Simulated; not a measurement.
The numbers below are computed, except where a source is named.
Species: La. Configuration: [Xe] 5d1 6s2.

Level of theory: Dirac Kohn-Sham, PBE, spin-unpolarised, spherical densities, point nucleus; open shells fill j = l - 1/2 first (a radial shooting solver on a logarithmic mesh with Libxc functionals).

Energy parts (eV):
part                      energy
total                 -231229.06
kinetic                247472.53
electron-nucleus      -562580.35
Hartree                 89426.76
exchange-correlation    -5548.01

Orbitals (lengths in bohr, moments of r in powers of bohr; <r^-3> diverges for s and p1/2):
| orbital | occ. | eigenvalue (eV) | <r> | <r^-3> |
|---|---|---|---|---|
| 1s1/2 | 2 | -38719.69 | 0.02507 | - |
| 2s1/2 | 2 | -6161.192 | 0.1070 | - |
| 2p1/2 | 2 | -5810.339 | 0.08991 | - |
| 2p3/2 | 4 | -5397.206 | 0.09601 | 6682 |
| 3s1/2 | 2 | -1317.772 | 0.2848 | - |
| 3p1/2 | 2 | -1169.927 | 0.2747 | - |
| 3p3/2 | 4 | -1089.406 | 0.2867 | 1336 |
| 3d3/2 | 4 | -830.5877 | 0.2577 | 218.0 |
| 3d5/2 | 6 | -813.3627 | 0.2615 | 198.9 |
| 4s1/2 | 2 | -266.0729 | 0.6542 | - |
| 4p1/2 | 2 | -211.6810 | 0.6746 | - |
| 4p3/2 | 4 | -194.5542 | 0.7016 | 285.2 |
| 4d3/2 | 4 | -105.4212 | 0.7621 | 38.38 |
| 4d5/2 | 6 | -102.4481 | 0.7717 | 34.72 |
| 5s1/2 | 2 | -38.8219 | 1.558 | - |
| 5p1/2 | 2 | -24.0836 | 1.750 | - |
| 5p3/2 | 4 | -21.5781 | 1.831 | 41.38 |
| 5d3/2 | 1 | -3.1715 | 2.969 | 2.479 |
| 5d5/2 | 0 | -2.9846 | 3.038 | 2.189 |
| 6s1/2 | 2 | -3.6647 | 4.430 | - |

The highest occupied level is 5d3/2 at -3.172 eV. Summed over all electrons, <r^2> = 95.33 bohr^2, which gives a Langevin (diamagnetic) susceptibility term of -75.5 x 10^-6 cm^3/mol.

Time and hardware: the calculation behind this took 0.14 s of wall time on one thread (processor not recorded).
